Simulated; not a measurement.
All-electron atom: Ba II in [Xe] 7s1 (not the ground configuration). Calculated with a radial shooting solver on a logarithmic mesh with Libxc functionals: scalar-relativistic Kohn-Sham, LDA (Slater exchange, Perdew-Wang correlation), spin-polarised, spherical densities, point nucleus; open shells are filled with parallel spins first (spin-orbit coupling, left out, can overturn this in heavy ions).

Radial electron density D(r) = 4 pi r^2 rho(r):

r (bohr),D(r) (e/bohr),spin D(r)
0.001245,3.501,0.0000560
0.001729,6.034,0.0000960
0.002381,10.05,0.000159
0.003305,16.49,0.000257
0.004588,25.98,0.000397
0.006369,38.73,0.000569
0.008842,53.51,0.000731
0.01227,66.77,0.000783
0.0169,73.16,0.000604
0.02346,70.28,0.000173
0.03257,64.40,-0.000137
0.04522,70.05,0.000387
0.06277,88.74,0.00162
0.08714,94.34,0.00150
0.12,76.18,-0.0000887
0.1666,71.56,0.00165
0.2312,81.59,0.00365
0.321,54.22,0.0000192
0.4456,28.46,0.00581
0.6186,32.99,0.00472
0.8519,22.73,0.00184
1.183,9.830,0.0214
1.642,6.632,0.00269
2.279,3.227,0.0182
3.164,0.6943,0.0658
4.357,0.05198,0.00921
6.048,0.06127,0.0606
8.396,0.1861,0.186
11.65,0.06444,0.0644
16.18,0.002753,0.00275

D(r) has 5 maxima, at r = 0.0179, 0.0792, 0.224, 0.629, 8.33 bohr, and minima at 0.0344, 0.148, 0.460, 5.03 bohr, inside which lie 1.96, 11.16, 28.92, 54.11 electrons.

Run time: the run behind this took 0.22 s of wall time on one thread (processor not recorded).
